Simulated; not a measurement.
Consider the formal exchange of groups at the Sn–B bond: `[BH2][SnH2][AlH][CH3]` + `CC1C=N1` → `[CH3][AlH][SnH3]` + `BC1(C)C=N1`.

Calculated with an electronic-structure code (gas phase, PBE0-D4/def2-TZVP geometries, no zero-point term in ΔE). CCSD(T)/CBS is the MP2 limit (def2-TZVPP, def2-QZVPP) plus CCSD(T) − MP2 in def2-TZVPP, frozen cores. DFT in def2-TZVPP. Elements past krypton have def2 core potentials. For Sn outer-core shells are correlated without core-valence functions, which leaves a few kJ/mol of doubt a bond. One conformer a species, not always the lowest.

`[BH2][SnH2][AlH][CH3]`:

Z-matrix (Å, degrees):
```
Sn
Al 1 2.672
B 1 2.223 2 109.0
H 1 1.715 2 108.6 3 -121.7
H 1 1.714 2 109.2 3 122.3
C 2 1.952 1 121.4 3 92.2
H 2 1.593 1 119.0 3 -86.0
H 3 1.195 1 120.6 2 -87.0
H 3 1.195 1 120.7 2 87.9
H 6 1.097 2 109.5 1 -110.5
H 6 1.095 2 110.9 1 132.3
H 6 1.092 2 113.5 1 10.0
```

`CC1C=N1`:

Z-matrix (Å, degrees):
```
C
C 1 1.499
H 1 1.093 2 110.9
H 1 1.092 2 111.0 3 120.2
H 1 1.094 2 110.9 3 -119.6
C 2 1.443 1 123.2 3 -141.1
N 2 1.527 1 118.6 3 -82.8
H 2 1.089 1 115.5 3 58.5
H 6 1.084 2 152.6 1 -76.7
```

`[CH3][AlH][SnH3]`:

Cartesian coordinates in Å:
```
C 0.179 -1.321 -1.527
Al 0.132 0.484 -0.789
Sn -0.231 0.942 1.809
H -0.620 -1.446 -2.266
H 0.071 -2.105 -0.775
H 1.121 -1.489 -2.062
H 0.312 1.732 -1.760
H 1.067 1.815 2.510
H -0.397 -0.486 2.742
H -1.634 1.875 2.120
```

`BC1(C)C=N1`:

```xyz
11

B     0.616    0.085    1.449
C    -0.149    0.018    0.130
C     0.355   -0.768   -1.055
C    -1.120    1.108   -0.129
N    -1.737    0.108    0.238
H     0.091    0.557    2.414
H     1.748   -0.301    1.513
H     1.370   -0.456   -1.316
H     0.390   -1.836   -0.827
H    -0.281   -0.633   -1.933
H    -1.282    2.118   -0.483
```

```tsv
level	ΔE (kJ/mol)
CAM-B3LYP-D4	-29.1
PBE0	-20.7
```

**Question.** What does CCSD(T)/CBS give? (Estimate.)

**Answer.** The calculation gave: -19.6 kJ/mol. The listed levels differ from it by -9.5, -1.1 kJ/mol.

Largest T1 diagnostic among the species: 0.014.

Leaving LDA and LC-ωPBE aside and taking each functional with its dispersion term where it has one, the values, not all of them listed here, spread over 15.0 kJ/mol, from B97M-V to PBE-QIDH. LDA lies −6.3 kJ/mol from PBE without D4. At CCSD(T), def2-SVP lies −7.5 kJ/mol from the extrapolated value and def2-TZVPP −2.5 kJ/mol. From r2SCAN to r2SCAN0 (25 % exact exchange), in def2-TZVPP and without D4, ΔE moves by +3.1 kJ/mol.

CCSD(T)/CBS has its own doubt, a few kJ/mol and more with outer-core shells, so smaller differences from it don't rank the levels.

Wall-clock times of runs on species here (9 to 12 atoms): LC-wPBE/def2-TZVPP single point (4 runs), 1.6 to 3.4 s each; CAM-B3LYP-D4/def2-TZVPP single point (4 runs), 2.1 to 4.2 s each; B3LYP-D4/def2-TZVPP single point (4 runs), 2.8 to 6 s each; B97M-V/def2-TZVPP single point (4 runs), 4.2 to 14 s each; PBE0-D4/def2-TZVP relaxation (4 runs), 18 to 81 s each; PBE0-D4/def2-TZVP vibrational analysis (4 runs), 87 s to 3.2 min each. They ran on 2 to 4 threads of various Arm Neoverse and Intel Xeon processors. The hosts were shared with other jobs. The program was a development build.
